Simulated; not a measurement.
C$_{5}$H$_{14}$FGeN, SMILES `[CH3][GeH]([F])[NH]C(C)(C)C`, relaxed with RKS PBE0-D4/def2-TZVP from a PBE-D4/def2-SVP geometry. The force threshold is 0.005 eV/Å; the program also tests the step.

Charge 0, multiplicity 1.

Start:

```xyz
22

C     3.177   -0.470    1.225
Ge    1.447   -1.083    0.565
F     1.719   -1.775   -1.060
N     0.332    0.368    0.449
C    -0.960    0.376   -0.270
C    -0.738    0.511   -1.792
C    -1.709   -0.933    0.027
C    -1.777    1.571    0.255
H     3.580    0.314    0.555
H     3.074   -0.055    2.247
H     3.893   -1.313    1.251
H     0.792   -2.238    1.357
H     0.854    1.234    0.270
H    -0.119   -0.330   -2.163
H    -0.205    1.457   -2.026
H    -1.699    0.522   -2.348
H    -2.717   -0.910   -0.431
H    -1.825   -1.084    1.119
H    -1.175   -1.809   -0.395
H    -2.760    1.642   -0.255
H    -1.947    1.477    1.346
H    -1.237    2.525    0.075
```

| step | energy (eV) | largest force (eV/Å) | largest move (Å) |
| --- | --- | --- | --- |
| 1 | -66126.7171 | 0.602 | 0.000 |
| 2 | -66126.7983 | 0.261 | 0.040 |
| 3 | -66126.8071 | 0.056 | 0.020 |
| 4 | -66126.8078 | 0.033 | 0.018 |
| 5 | -66126.8081 | 0.031 | 0.016 |
| 6 | -66126.8083 | 0.011 | 0.010 |
| 7 | -66126.8083 | 0.005 | 0.007 |
| 8 | -66126.8083 | 0.004 | 0.005 |

End:

```xyz
22

C     3.157   -0.468    1.240
Ge    1.446   -1.070    0.570
F     1.758   -1.797   -1.004
N     0.347    0.362    0.397
C    -0.950    0.374   -0.284
C    -0.769    0.523   -1.795
C    -1.686   -0.925    0.015
C    -1.752    1.552    0.259
H     3.570    0.293    0.576
H     3.049   -0.048    2.241
H     3.853   -1.307    1.281
H     0.776   -2.204    1.356
H     0.851    1.224    0.233
H    -0.179   -0.306   -2.192
H    -0.245    1.455   -2.027
H    -1.734    0.544   -2.309
H    -2.684   -0.899   -0.427
H    -1.790   -1.075    1.092
H    -1.163   -1.787   -0.409
H    -2.729    1.619   -0.227
H    -1.902    1.447    1.336
H    -1.225    2.493    0.079
```

Hardware: 6 threads of an AMD EPYC 7R13 on a shared host and a share of an NVIDIA H100 80 GB. Wall time 15 s, peak host memory 1.1 GiB.
